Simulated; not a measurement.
Md2+, 99 electrons, occupied as [Hg] 5f13 6p5 7s1 (not the ground configuration). All-electron calculation, scalar-relativistic Kohn-Sham, Wu-Cohen GGA, spin-polarised, spherical densities, finite nucleus; open shells are filled with parallel spins first (spin-orbit coupling, left out, can overturn this in heavy ions); Fermi nuclear charge, rms radius 5.89 fm (estimated from 0.836 A^(1/3) + 0.57 fm). Program: a radial shooting solver on a logarithmic mesh with Libxc functionals.

Radial electron density D(r) = 4 pi r^2 rho(r):

r (bohr),D(r) (e/bohr),spin D(r)
0.002387,89.80,0.00262
0.003261,114.3,0.00326
0.004455,136.3,0.00391
0.006086,149.5,0.00473
0.008381,148.6,0.00658
0.01145,136.8,0.0112
0.01564,130.9,0.0205
0.02137,151.0,0.0324
0.02919,190.2,0.0351
0.03988,202.5,0.0157
0.05493,171.2,0.00125
0.07504,169.0,0.0559
0.1025,200.1,0.136
0.14,161.8,0.191
0.1913,130.8,0.366
0.2614,149.5,0.279
0.36,90.47,0.0236
0.4918,53.84,0.562
0.6718,50.48,0.962
0.9178,31.23,1.37
1.254,16.70,1.52
1.727,7.029,0.973
2.359,2.074,0.663
3.223,0.5913,0.432
4.403,0.1358,0.128
6.015,0.01268,0.0126
8.217,0.0002667,0.000266

D(r) has 5 maxima, at r = 0.00703, 0.0368, 0.105, 0.251, 0.568 bohr, and minima at 0.0148, 0.0650, 0.181, 0.516 bohr, inside which lie 1.81, 10.68, 30.21, 63.67 electrons.

The run behind this took 0.34 s on one thread (processor not recorded).
